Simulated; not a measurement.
Excited configurations of the radium ion Ra3+: one electron is placed in a higher orbital outside [Hg] 6p4. The ground configuration is [Hg] 6p5. All-electron calculation, Dirac Kohn-Sham, PBEsol, spin-unpolarised, spherical densities, finite nucleus; open shells fill j = l - 1/2 first; Fermi nuclear charge, rms radius 5.7211 fm. Program: a radial shooting solver on a logarithmic mesh with Libxc functionals. Excitation = E - E(ground); binding = E(ion) - E, where the ion is the core of charge +4; n* = 4/sqrt(2 binding) in atomic units, and the quantum defect is n - n*.

| outer orbital | excitation (eV) | binding (eV) | n* | quantum defect |
|---|---|---|---|---|
| 5f5/2 | 18.834 | 23.674 | 3.032 | 1.968 |
| 6d3/2 | 17.148 | 25.360 | 2.930 | 3.070 |
| 6f5/2 | 30.063 | 12.445 | 4.182 | 1.818 |
| 7s1/2 | 18.259 | 24.248 | 2.996 | 4.004 |
| 7p1/2 | 22.379 | 20.128 | 3.289 | 3.711 |
| 7d3/2 | 28.986 | 13.522 | 4.012 | 2.988 |
| 7f5/2 | 34.217 | 8.291 | 5.124 | 1.876 |

The Delta-SCF ionisation energy is 42.508 eV (NIST Atomic Spectra Database: 41 eV, theoretical). Self-interaction in the functional shifts the binding energies and quantum defects, so they are the method's values and not measured ones. Spin polarisation and multiplet splitting are left out, so open shells lie too high by an amount that depends on their filling.

Beside tabulated values, note that spin-unpolarised runs miss the spin-polarisation part of the exchange energy of open shells.

Time and hardware: 9 timed runs behind this took 0.22 to 0.25 s of wall time each (median 0.24 s), on one thread (processor not recorded).
